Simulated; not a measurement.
Reactions of AlFGeH6Si (`F[SiH2][AlH][GeH3]`).

Program: an electronic-structure code. Geometries: PBE0-D4/def2-TZVP. ΔE: electronic, gas phase. CCSD(T)/CBS is the MP2 limit (def2-TZVPP, def2-QZVPP) plus CCSD(T) − MP2 in def2-TZVPP, frozen cores. This one scheme is used for every species. For Ge outer-core shells are correlated without core-valence functions, which leaves a few kJ/mol of doubt a bond. Scalar relativity is left out up to krypton. Each species was taken in one conformer, which may not be the lowest.

**Question.** Order these by ΔE at CCSD(T)/CBS, lowest first. (Best estimate.)
A. `F[SiH2][AlH][GeH3]` + `BC(=C)O` → `BC(=C)[O][GeH3]` + `F[SiH2][AlH2]`
B. `F[SiH2][AlH][GeH3]` + `OCF` → `FCO[SiH2]F` + `[AlH2][GeH3]`
C. `F[SiH2][AlH][GeH3]` + `CO[SiH](F)S` → `CO[SiH](F)S[SiH2]F` + `[AlH2][GeH3]`
D. `F[SiH2][AlH][GeH3]` + `[BH2][GeH2][OH]` → `[BH2][GeH2][O][SiH2]F` + `[AlH2][GeH3]`
E. `F[SiH2][AlH][GeH3]` + `CN[SiH2]O` → `CN([SiH2]O)[SiH2]F` + `[AlH2][GeH3]`
F. `F[SiH2][AlH][GeH3]` + `[CH3][AlH2]` → `F[SiH2][CH2][AlH2]` + `[AlH2][GeH3]`
G. `F[SiH2][AlH][GeH3]` + `O[SiH]([SiH3])N[SiH3]` → `F[SiH2][AlH][NH][SiH3]` + `O[SiH]([SiH3])[GeH3]`

**Answer.** D (-133.7 kJ/mol), B (-108.7 kJ/mol), E (-86.3 kJ/mol), C (-77.9 kJ/mol), F (-27.9 kJ/mol), G (-19.8 kJ/mol), A (+16.6 kJ/mol).

Largest T1 diagnostic: 0.013, for `BC(=C)[O][GeH3]`.

Wall times of runs on species here (6 to 14 atoms): PBE0-D4/def2-TZVPP single point (18 runs), 0.9 to 15 s each on 2 to 4 threads, plus one NVIDIA H100 GPU for 3 of the runs; CCSD(T)/def2-QZVPP single point, 6.2 min on 2 threads. They ran on various AMD EPYC, Arm Neoverse and Intel Xeon processors (where recorded). Some hosts and some GPUs were shared with other jobs. The program was a development build.
